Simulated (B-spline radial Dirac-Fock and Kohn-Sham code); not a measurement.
# The L2-M45M45 Auger spectrum of Pa⁺

System: Pa⁺, configuration [Rn] 5f2 7s2.

Input file task.json (cfg lists n, l and occupation; rrms is the nuclear radius in fm):

```json
{"items": [{
  "Z": 91,
  "q": 1,
  "cfg": [[1, 0, 2], [2, 0, 2], [2, 1, 6], [3, 0, 2], [3, 1, 6], [3, 2, 10], [4, 0, 2], [4, 1, 6], [4, 2, 10], [4, 3, 14], [5, 0, 2], [5, 1, 6], [5, 2, 10], [5, 3, 2], [6, 0, 2], [6, 1, 6], [7, 0, 2]],
  "A": 231,
  "rrms": 5.6995,
  "do": ["binding", "quiet", "double"]
}]}
```

Run with: `python xray_run.py task.json out`

Calculated with a radial atomic solver, using ΔSCF Dirac-Fock with Breit, self-energy and vacuum polarisation, finite nucleus, configuration average. The two-hole levels come from diagonalising the Coulomb interaction among the jj configurations; intensities are independent-particle Coulomb rates. Kinetic energies are from the vacuum level. Electron correlation is not included. Open outer shells are spectators and are not coupled to the holes.

| kinetic energy (eV) | J | leading jj holes (weight) | leading LS term (weight) | intensity (%) |
| --- | --- | --- | --- | --- |
| 12953.0 | 0 | M4M4 (1.00) | ³P0 (0.54) | 1.9 |
| 12983.0 | 2 | M4M4 (1.00) | ³F2 (0.63) | 17.5 |
| 13139.1 | 4 | M4M5 (1.00) | ¹G4 (0.84) | 67.6 |
| 13140.2 | 1 | M4M5 (1.00) | ³P1 (1.00) | 1.0 |
| 13145.9 | 2 | M4M5 (1.00) | ³P2 (0.51) | 1.3 |
| 13158.1 | 3 | M4M5 (1.00) | ³F3 (1.00) | 8.4 |
| 13286.7 | 0 | M5M5 (1.00) | ¹S0 (0.54) | 0.2 |
| 13312.1 | 2 | M5M5 (1.00) | ¹D2 (0.49) | 1.6 |
| 13322.9 | 4 | M5M5 (1.00) | ³F4 (0.84) | 0.6 |

The strongest line, by its leading LS label ¹G4, lies at 13139.1 eV. The mean weight of the leading component is 1.00 in jj and 0.71 in LS coupling, so jj labels describe these levels better.
